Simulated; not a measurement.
`CBC[SiH2]S` and `CB[CH2][AlH2]` differ in one atom or group.

PBE0-D4/def2-TZVP geometries, multiplicity 1. Each molecule was computed in one conformer, which needn't be the lowest.

| property | `CBC[SiH2]S` |
| --- | --- |
| LUMO energy (ωB97M-V/def2-TZVPP) / eV | 1.12 |
| LUMO energy (PBE/def2-TZVPP) / eV | -1.76 |
| zero-point energy (PBE0-D4/def2-TZVP) / kJ/mol | 270.4 |
| size of the dipole moment (PBE/def2-TZVPP) / D | 1.42 |
| size of the dipole moment (B3LYP/def2-TZVPP) / D | 1.48 |
| HOMO–LUMO gap (PBE/def2-TZVPP) / eV | 4.42 |

**Question.** Give the same properties after the change, and the shifts. (An estimate is asked.)

**Answer.** The calculation gave: 
```csv
property,`CB[CH2][AlH2]`,shift
LUMO energy (ωB97M-V/def2-TZVPP) / eV,-0.12,-1.24
LUMO energy (PBE/def2-TZVPP) / eV,-2.59,-0.83
zero-point energy (PBE0-D4/def2-TZVP) / kJ/mol,232.3,-38.1
size of the dipole moment (PBE/def2-TZVPP) / D,0.83,-0.59
size of the dipole moment (B3LYP/def2-TZVPP) / D,0.80,-0.68
HOMO–LUMO gap (PBE/def2-TZVPP) / eV,4.30,-0.12
```

With PBE0 the HOMO falls by 0.69 eV and the LUMO falls by 0.99 eV, so the gap narrows by about 0.30 eV. PBE moves the HOMO by -0.70 eV and ωB97M-V by -0.69 eV. The zero-point energy changes by -38.1 kJ/mol with -6 modes. Dipoles are sizes alone; their direction can turn.

Positive LUMOs are unbound, so they and the gaps depend on the basis.

B3LYP here is the variant with VWN-RPA as its local correlation; programs differ in this.

Wall times of runs on species here (12 to 14 atoms): PBE0-D4/def2-TZVPP single point (2 runs), 3.4 to 5.5 s each; B97M-V/def2-TZVPP single point (2 runs), 9.5 to 15 s each; PBE0-D4/def2-TZVP relaxation (2 runs), 56 to 69 s each; PBE0-D4/def2-TZVP vibrational analysis (2 runs), 2.7 to 4.5 min each. They ran on 2 to 4 threads of AMD EPYC 7B13 or Arm Neoverse V2. The hosts were shared, so the times are rough. The program was a development build.
